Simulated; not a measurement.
Reactions of `CC[Si](N)(N)F`.

Calculated with an electronic-structure code (gas phase, PBE0-D4/def2-TZVP geometries, no zero-point term in ΔE). CCSD(T)/CBS adds triple-zeta CCSD(T) − MP2 to the extrapolated MP2 energy (def2 sets, frozen cores). This one scheme is used for every species. Functionals use def2-TZVPP. One conformer a species, not always the lowest.

```
                                                 reaction  HF/CBS(def2) (kJ/mol)  PBE0-D4 (kJ/mol)  CCSD(T)/CBS(def2) (kJ/mol)
            `CC[Si](N)(N)F` + NH₃ → `N[Si](N)(N)F` + `CC`                    -87               -65                         -67
                       `CC[Si](N)(N)F` → `CCN` + `N[Si]F`                    268               282                         280
        `CC[Si](N)(N)F` + `C=N` → `C=N[Si](N)(N)F` + `CC`                    -73               -54                         -55
         `CC[Si](N)(N)F` + `NCF` → `CCNCF` + `N[SiH](N)F`                     53                65                          62
        `CC[Si](N)(N)F` + `NCF` → `N[Si](N)(F)CF` + `CCN`                     52                59                          55
   `CC[Si](N)(N)F` + `OC(O)F` → `N[SiH](N)F` + `CCOC(O)F`                     57                74                          73
           `CC[Si](N)(N)F` + HCl → `N[Si](N)(F)Cl` + `CC`                   -131              -114                        -113
            `CC[Si](N)(N)F` + H₂O → `N[Si](N)(O)F` + `CC`                   -148              -115                        -119
               `CC[Si](N)(N)F` + H₂ → `N[SiH](N)F` + `CC`                    -53               -22                         -22
`CC[Si](N)(N)F` + `OC1=NC1` → `N[Si](N)(O)F` + `CCC1=NC1`                   -166              -136                        -154
```

Largest T1 diagnostic: 0.014, for `N[Si]F`.

Wall-clock times of runs on species here (2 to 15 atoms): PBE0-D4/def2-TZVPP single point (21 runs), 0.05 to 14 s each on 2 to 4 threads, plus one NVIDIA H100 GPU for 2 of the runs; PBE0-D4/def2-TZVP vibrational analysis (18 runs), 0.15 s to 5.9 min each on 2 to 4 threads. They ran on various AMD EPYC, Arm Neoverse and Intel Xeon processors (where recorded). Some hosts and some GPUs were shared with other jobs. The program was a development build.
